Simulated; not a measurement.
Species: Ge29H34(F)2 nanodot, groups spread as far apart as possible (charge 0, multiplicity 1).

The numbers are results of PBE-D3(BJ)/def2-SVP, not measurements. No frequencies were computed at this level.

Input:
```yaml
crystal:
  periodic: [false, false, false]
  atoms:
    - { symbol: Ge, position_ang: [0.0, 0.0, 0.057741] }
    - { symbol: Ge, position_ang: [-1.47197, -1.471957, 1.532268] }
    - { symbol: Ge, position_ang: [-1.45783, 1.457837, -1.43513] }
    - { symbol: Ge, position_ang: [1.45782, -1.457842, -1.435135] }
    - { symbol: Ge, position_ang: [1.471981, 1.471963, 1.532253] }
    - { symbol: Ge, position_ang: [-2.846663, -2.846633, -0.090296] }
    - { symbol: Ge, position_ang: [-2.856732, -0.026338, -2.852286] }
    - { symbol: Ge, position_ang: [-2.872664, 0.048281, 2.910253] }
    - { symbol: Ge, position_ang: [-2.852977, 2.853007, 0.068212] }
    - { symbol: Ge, position_ang: [-0.026373, -2.856727, -2.85229] }
    - { symbol: Ge, position_ang: [0.048256, -2.87267, 2.910248] }
    - { symbol: Ge, position_ang: [0.026353, 2.856717, -2.852301] }
    - { symbol: Ge, position_ang: [-0.048236, 2.87268, 2.910239] }
    - { symbol: Ge, position_ang: [2.852978, -2.853007, 0.068202] }
    - { symbol: Ge, position_ang: [2.856712, 0.026328, -2.852306] }
    - { symbol: Ge, position_ang: [2.872685, -0.048271, 2.910234] }
    - { symbol: Ge, position_ang: [2.846662, 2.846633, -0.090325] }
    - { symbol: Ge, position_ang: [-4.310189, -1.520716, -1.596896] }
    - { symbol: Ge, position_ang: [-4.242915, 1.520073, 1.547441] }
    - { symbol: Ge, position_ang: [-1.520765, -4.31017, -1.5969] }
    - { symbol: Ge, position_ang: [-1.525853, -1.52583, -4.222948] }
    - { symbol: Ge, position_ang: [-1.548705, 1.548744, 4.28952] }
    - { symbol: Ge, position_ang: [-1.52002, 4.242939, 1.547427] }
    - { symbol: Ge, position_ang: [1.520031, -4.242934, 1.547431] }
    - { symbol: Ge, position_ang: [1.548735, -1.548729, 4.289514] }
    - { symbol: Ge, position_ang: [1.525824, 1.525815, -4.222964] }
    - { symbol: Ge, position_ang: [1.520753, 4.310164, -1.596926] }
    - { symbol: Ge, position_ang: [4.242926, -1.520067, 1.547417] }
    - { symbol: Ge, position_ang: [4.310177, 1.520711, -1.596931] }
    - { symbol: H, position_ang: [-3.71427, 0.848494, -3.778342] }
    - { symbol: H, position_ang: [-3.781398, -0.792196, 3.814703] }
    - { symbol: H, position_ang: [-3.755625, 3.75566, -0.786548] }
    - { symbol: H, position_ang: [0.848449, -3.714272, -3.77835] }
    - { symbol: H, position_ang: [-0.792229, -3.781396, 3.814697] }
    - { symbol: H, position_ang: [-0.848475, 3.714259, -3.778357] }
    - { symbol: H, position_ang: [0.792255, 3.781409, 3.814679] }
    - { symbol: H, position_ang: [3.755619, -3.755663, -0.786562] }
    - { symbol: H, position_ang: [3.714244, -0.848507, -3.778365] }
    - { symbol: H, position_ang: [3.781424, 0.792209, 3.814674] }
    - { symbol: H, position_ang: [-4.975445, -2.459489, -2.601524] }
    - { symbol: H, position_ang: [-5.518591, -0.838608, -0.969896] }
    - { symbol: H, position_ang: [-5.368292, 0.80227, 0.823944] }
    - { symbol: H, position_ang: [-5.006287, 2.462178, 2.466105] }
    - { symbol: H, position_ang: [-2.459545, -4.975415, -2.601528] }
    - { symbol: H, position_ang: [-0.838668, -5.518581, -0.969903] }
    - { symbol: H, position_ang: [-2.479341, -2.479307, -4.92892] }
    - { symbol: H, position_ang: [-0.845635, -0.845617, -5.39495] }
    - { symbol: H, position_ang: [-2.498689, 2.498741, 5.005229] }
    - { symbol: H, position_ang: [-0.860398, 0.860435, 5.455578] }
    - { symbol: H, position_ang: [-2.462112, 5.006325, 2.466092] }
    - { symbol: H, position_ang: [-0.802209, 5.368305, 0.82392] }
    - { symbol: H, position_ang: [0.802215, -5.368302, 0.823933] }
    - { symbol: H, position_ang: [2.462129, -5.006317, 2.466092] }
    - { symbol: H, position_ang: [0.860436, -0.860416, 5.455575] }
    - { symbol: H, position_ang: [2.498724, -2.498724, 5.00522] }
    - { symbol: H, position_ang: [0.845597, 0.845598, -5.394959] }
    - { symbol: H, position_ang: [2.479307, 2.47929, -4.928947] }
    - { symbol: H, position_ang: [0.83866, 5.518577, -0.969929] }
    - { symbol: H, position_ang: [2.459527, 4.975406, -2.601563] }
    - { symbol: H, position_ang: [5.006304, -2.462169, 2.466079] }
    - { symbol: H, position_ang: [5.368298, -0.802267, 0.823909] }
    - { symbol: H, position_ang: [5.518584, 0.838605, -0.969937] }
    - { symbol: H, position_ang: [4.975427, 2.45948, -2.601567] }
    - { symbol: F, position_ang: [-3.91219, -3.91215, 0.952746] }
    - { symbol: F, position_ang: [3.912196, 3.912154, 0.952705] }
basis:
  gaussian: { orbitals: def2-svp }
hamiltonian:
  xc: pbe
  dispersion: d3bj
relax:
  max_steps: 150
  f_tol: 0.02
scf:
  lower_state_search: "off"
```

Output:

```
Functional definition: PBE
these checks for a lower state are left out or cut short: stability, starts, cluster_reference, orbital_swaps, neighbouring_geometries, increment
12447 factors; their error is unknown
mean field evaluation 1: about -1644557.9301 eV, gradient 1.1e2 eV
mean field evaluation 2: about -1644454.7996 eV, gradient 2.7e2 eV
mean field evaluation 4: about -1644571.7042 eV, gradient 2.7e1 eV
mean field evaluation 8: about -1644573.8959 eV, gradient 2.3e0 eV
mean field evaluation 16: about -1644572.9059 eV, gradient 4.5e-2 eV
mean field -1644572.90592345 eV, -60436.9395611339 hartree, gradient 8.0e-6 eV, S^2 0.000000; 0 other end points of the search recorded, 0 dependent functions left out
reference -1644572.90603415 eV, -60436.9395652021 hartree; 490, 490 occupied and 636, 636 virtual orbitals, 12447 factors
relax step   1: F+E_penalty+E_count = -1644577.69827801 eV  Δ(F+E_penalty+E_count) = +0.000e0 eV  max|allowed force component| = 7.513e-1 eV/Å  Δτ_max = 0.0000 Å  (26 SCF iters, accepted)
these checks for a lower state are left out or cut short: stability, starts, cluster_reference, orbital_swaps, neighbouring_geometries, increment
12447 factors; their error is unknown
mean field evaluation 32: about -1644574.5821 eV, gradient 6.2e-1 eV
mean field -1644573.57849713 eV, -60436.9642777610 hartree, gradient 4.0e-6 eV, S^2 0.000000; 0 other end points of the search recorded, 0 dependent functions left out
reference -1644573.57860566 eV, -60436.9642817492 hartree; 490, 490 occupied and 636, 636 virtual orbitals, 12447 factors
relax step   2: F+E_penalty+E_count = -1644578.46640587 eV  Δ(F+E_penalty+E_count) = -7.681e-1 eV  max|allowed force component| = 3.535e-1 eV/Å  Δτ_max = 0.1927 Å  (24 SCF iters, accepted)
these checks for a lower state are left out or cut short: stability, starts, cluster_reference, orbital_swaps, neighbouring_geometries, increment
12447 factors; their error is unknown
mean field -1644573.64828274 eV, -60436.9668423347 hartree, gradient 2.5e-6 eV, S^2 0.000000; 0 other end points of the search recorded, 0 dependent functions left out
reference -1644573.64839088 eV, -60436.9668463087 hartree; 490, 490 occupied and 636, 636 virtual orbitals, 12447 factors
relax step   3: F+E_penalty+E_count = -1644578.53551329 eV  Δ(F+E_penalty+E_count) = -6.911e-2 eV  max|allowed force component| = 3.709e-1 eV/Å  Δτ_max = 0.1739 Å  (23 SCF iters, accepted)
these checks for a lower state are left out or cut short: stability, starts, cluster_reference, orbital_swaps, neighbouring_geometries, increment
12447 factors; their error is unknown
mean field -1644573.66051598 eV, -60436.9672918980 hartree, gradient 2.3e-6 eV, S^2 0.000000; 0 other end points of the search recorded, 0 dependent functions left out
reference -1644573.66062410 eV, -60436.9672958712 hartree; 490, 490 occupied and 636, 636 virtual orbitals, 12447 factors
relax step   4: F+E_penalty+E_count = -1644578.55048050 eV  Δ(F+E_penalty+E_count) = -1.497e-2 eV  max|allowed force component| = 2.348e-1 eV/Å  Δτ_max = 0.0812 Å  (23 SCF iters, accepted)
these checks for a lower state are left out or cut short: stability, starts, cluster_reference, orbital_swaps, neighbouring_geometries, increment
12447 factors; their error is unknown
mean field -1644573.66816319 eV, -60436.9675729277 hartree, gradient 1.1e-6 eV, S^2 0.000000; 0 other end points of the search recorded, 0 dependent functions left out
reference -1644573.66827121 eV, -60436.9675768974 hartree; 490, 490 occupied and 636, 636 virtual orbitals, 12447 factors
relax step   5: F+E_penalty+E_count = -1644578.56143751 eV  Δ(F+E_penalty+E_count) = -1.096e-2 eV  max|allowed force component| = 5.080e-2 eV/Å  Δτ_max = 0.0361 Å  (23 SCF iters, accepted)
these checks for a lower state are left out or cut short: stability, starts, cluster_reference, orbital_swaps, neighbouring_geometries, increment
12447 factors; their error is unknown
mean field evaluation 64: about -1644574.6799 eV, gradient 6.9e-3 eV
mean field -1644573.66968661 eV, -60436.9676289123 hartree, gradient 1.2e-6 eV, S^2 0.000000; 0 other end points of the search recorded, 0 dependent functions left out
reference -1644573.66979461 eV, -60436.9676328814 hartree; 490, 490 occupied and 636, 636 virtual orbitals, 12447 factors
relax step   6: F+E_penalty+E_count = -1644578.56283431 eV  Δ(F+E_penalty+E_count) = -1.397e-3 eV  max|allowed force component| = 3.822e-3 eV/Å  Δτ_max = 0.0176 Å  (23 SCF iters, accepted)
Total energy: -1644578.56294232 eV, -60437.1474527430 hartree
Atom 0 at    -0.000000    -0.000000     0.002803 Å, force    -0.000000    -0.000000    -0.002387 eV/Å
Atom 1 at    -1.414274    -1.414262     1.443929 Å, force     0.002039     0.002039    -0.002465 eV/Å
Atom 2 at    -1.423847     1.423854    -1.413190 Å, force     0.000826    -0.000826    -0.000145 eV/Å
Atom 3 at     1.423838    -1.423859    -1.413195 Å, force    -0.000826     0.000826    -0.000145 eV/Å
Atom 4 at     1.414284     1.414267     1.443915 Å, force    -0.002039    -0.002039    -0.002465 eV/Å
Atom 5 at    -2.801010    -2.800981    -0.047973 Å, force     0.001524     0.001524    -0.003236 eV/Å
Atom 6 at    -2.833753    -0.002465    -2.840651 Å, force     0.001132     0.000698     0.001040 eV/Å
Atom 7 at    -2.843928     0.011934     2.848960 Å, force    -0.000503     0.002059     0.002511 eV/Å
Atom 8 at    -2.838746     2.838776     0.019824 Å, force    -0.001699     0.001699     0.000947 eV/Å
Atom 9 at    -0.002500    -2.833749    -2.840655 Å, force     0.000698     0.001132     0.001040 eV/Å
Atom 10 at     0.011909    -2.843933     2.848955 Å, force     0.002059    -0.000503     0.002511 eV/Å
Atom 11 at     0.002480     2.833739    -2.840666 Å, force    -0.000698    -0.001132     0.001040 eV/Å
Atom 12 at    -0.011890     2.843943     2.848946 Å, force    -0.002059     0.000503     0.002511 eV/Å
Atom 13 at     2.838747    -2.838776     0.019814 Å, force     0.001699    -0.001699     0.000947 eV/Å
Atom 14 at     2.833733     0.002455    -2.840671 Å, force    -0.001132    -0.000698     0.001040 eV/Å
Atom 15 at     2.843948    -0.011924     2.848941 Å, force     0.000503    -0.002059     0.002511 eV/Å
Atom 16 at     2.801010     2.800981    -0.048002 Å, force    -0.001524    -0.001524    -0.003236 eV/Å
Atom 17 at    -4.270983    -1.513835    -1.540651 Å, force    -0.003258     0.001135     0.002072 eV/Å
Atom 18 at    -4.257392     1.513573     1.520637 Å, force     0.003434     0.002219    -0.000331 eV/Å
Atom 19 at    -1.513883    -4.270964    -1.540655 Å, force     0.001135    -0.003258     0.002072 eV/Å
Atom 20 at    -1.518907    -1.518884    -4.252635 Å, force    -0.000144    -0.000144    -0.003822 eV/Å
Atom 21 at    -1.525300     1.525339     4.260175 Å, force    -0.001231     0.001231     0.000028 eV/Å
Atom 22 at    -1.513520     4.257416     1.520623 Å, force    -0.002219    -0.003434    -0.000331 eV/Å
Atom 23 at     1.513531    -4.257411     1.520627 Å, force     0.002219     0.003434    -0.000331 eV/Å
Atom 24 at     1.525330    -1.525324     4.260169 Å, force     0.001231    -0.001231     0.000028 eV/Å
Atom 25 at     1.518878     1.518869    -4.252651 Å, force     0.000144     0.000144    -0.003822 eV/Å
Atom 26 at     1.513871     4.270958    -1.540681 Å, force    -0.001135     0.003258     0.002072 eV/Å
Atom 27 at     4.257403    -1.513567     1.520613 Å, force    -0.003434    -0.002219    -0.000331 eV/Å
Atom 28 at     4.270971     1.513830    -1.540686 Å, force     0.003258    -0.001135     0.002072 eV/Å
Atom 29 at    -3.725044     0.911905    -3.739922 Å, force    -0.000391    -0.000961    -0.000343 eV/Å
Atom 30 at    -3.734176    -0.905735     3.743204 Å, force     0.001271    -0.001382    -0.001343 eV/Å
Atom 31 at    -3.732369     3.732403    -0.898237 Å, force     0.000096    -0.000096    -0.001534 eV/Å
Atom 32 at     0.911860    -3.725047    -3.739930 Å, force    -0.000961    -0.000391    -0.000343 eV/Å
Atom 33 at    -0.905767    -3.734173     3.743198 Å, force    -0.001382     0.001271    -0.001343 eV/Å
Atom 34 at    -0.911885     3.725034    -3.739937 Å, force     0.000961     0.000391    -0.000343 eV/Å
Atom 35 at     0.905793     3.734185     3.743180 Å, force     0.001382    -0.001271    -0.001343 eV/Å
Atom 36 at     3.732362    -3.732406    -0.898251 Å, force    -0.000096     0.000096    -0.001534 eV/Å
Atom 37 at     3.725018    -0.911918    -3.739945 Å, force     0.000391     0.000961    -0.000343 eV/Å
Atom 38 at     3.734201     0.905748     3.743175 Å, force    -0.001271     0.001382    -0.001343 eV/Å
Atom 39 at    -4.926097    -2.515803    -2.538665 Å, force    -0.000914     0.000559     0.001592 eV/Å
Atom 40 at    -5.399064    -0.768947    -0.780043 Å, force     0.001827     0.001441     0.000783 eV/Å
Atom 41 at    -5.368483     0.749737     0.751117 Å, force    -0.002434    -0.000124    -0.000097 eV/Å
Atom 42 at    -4.949820     2.502583     2.507617 Å, force     0.003375     0.001011     0.000088 eV/Å
Atom 43 at    -2.515859    -4.926066    -2.538669 Å, force     0.000559    -0.000914     0.001592 eV/Å
Atom 44 at    -0.769005    -5.399056    -0.780050 Å, force     0.001441     0.001827     0.000783 eV/Å
Atom 45 at    -2.513897    -2.513862    -4.924844 Å, force    -0.000190    -0.000190    -0.000137 eV/Å
Atom 46 at    -0.762518    -0.762501    -5.377547 Å, force    -0.000348    -0.000348     0.000861 eV/Å
Atom 47 at    -2.520336     2.520388     4.932737 Å, force     0.000406    -0.000406    -0.000047 eV/Å
Atom 48 at    -0.769432     0.769468     5.386293 Å, force     0.000220    -0.000220     0.000055 eV/Å
Atom 49 at    -2.502518     4.949859     2.507604 Å, force    -0.001011    -0.003375     0.000088 eV/Å
Atom 50 at    -0.749676     5.368495     0.751093 Å, force     0.000124     0.002434    -0.000097 eV/Å
Atom 51 at     0.749682    -5.368493     0.751107 Å, force    -0.000124    -0.002434    -0.000097 eV/Å
Atom 52 at     2.502535    -4.949851     2.507604 Å, force     0.001011     0.003375     0.000088 eV/Å
Atom 53 at     0.769469    -0.769449     5.386290 Å, force    -0.000220     0.000220     0.000055 eV/Å
Atom 54 at     2.520371    -2.520371     4.932728 Å, force    -0.000406     0.000406    -0.000047 eV/Å
Atom 55 at     0.762480     0.762482    -5.377555 Å, force     0.000348     0.000348     0.000861 eV/Å
Atom 56 at     2.513863     2.513846    -4.924871 Å, force     0.000190     0.000190    -0.000137 eV/Å
Atom 57 at     0.768999     5.399052    -0.780075 Å, force    -0.001441    -0.001827     0.000783 eV/Å
Atom 58 at     2.515841     4.926057    -2.538704 Å, force    -0.000559     0.000914     0.001592 eV/Å
Atom 59 at     4.949838    -2.502574     2.507591 Å, force    -0.003375    -0.001011     0.000088 eV/Å
Atom 60 at     5.368489    -0.749734     0.751082 Å, force     0.002434     0.000124    -0.000097 eV/Å
Atom 61 at     5.399059     0.768945    -0.780083 Å, force    -0.001827    -0.001441     0.000783 eV/Å
Atom 62 at     4.926079     2.515795    -2.538708 Å, force     0.000914    -0.000559     0.001592 eV/Å
Atom 63 at    -3.820287    -3.820246     1.007494 Å, force    -0.000738    -0.000738    -0.001256 eV/Å
Atom 64 at     3.820293     3.820252     1.007454 Å, force     0.000738     0.000738    -0.001256 eV/Å
Dipole moment:    -0.000001    -0.000001    -0.296371 e Å
Checks for a lower state left out: stability, starts, cluster_reference, orbital_swaps, neighbouring_geometries, increment
```

Cost: roughly 50 core-minutes.
